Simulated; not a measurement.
Family: mixed sandwiches, spin qubits among them. Gas-phase values, no solvent. Each species was relaxed from one start; no search for lower structures was made at this level. Multiplicities of some members were assumed. In the def2 sets, heavy atoms carry core potentials.

The HOMO from two functionals at the same geometries (r2SCAN-D4/def2-SVP), both: PBE-D3(BJ)/def2-TZVP and r2SCAN-D4/def2-TZVP.

```tsv
species	r2SCAN-D4/def2-TZVP (eV)
CpTi(C7H7) (troticene)	-4.49
CpCr(C7H7)	-3.31
CpCo(C4H4)	-4.77
CpSc(cot)	-5.08
CpY(cot)	-5.02
[CpFe(C6H6)]+	-10.11
```

Problem. What does PBE-D3(BJ)/def2-TZVP give for each?

Solution. 
- CpTi(C7H7) (troticene): -4.43
- CpCr(C7H7): -3.09
- CpCo(C4H4): -4.59
- CpSc(cot): -4.99
- CpY(cot): -4.93
- [CpFe(C6H6)]+: -9.75
Over these rows, drawn at random from the members with no instability flagged (it was tested for open shells, ions and some series alone), PBE minus r2SCAN-D4: mean +0.17 eV, from +0.06 eV to +0.36 eV.
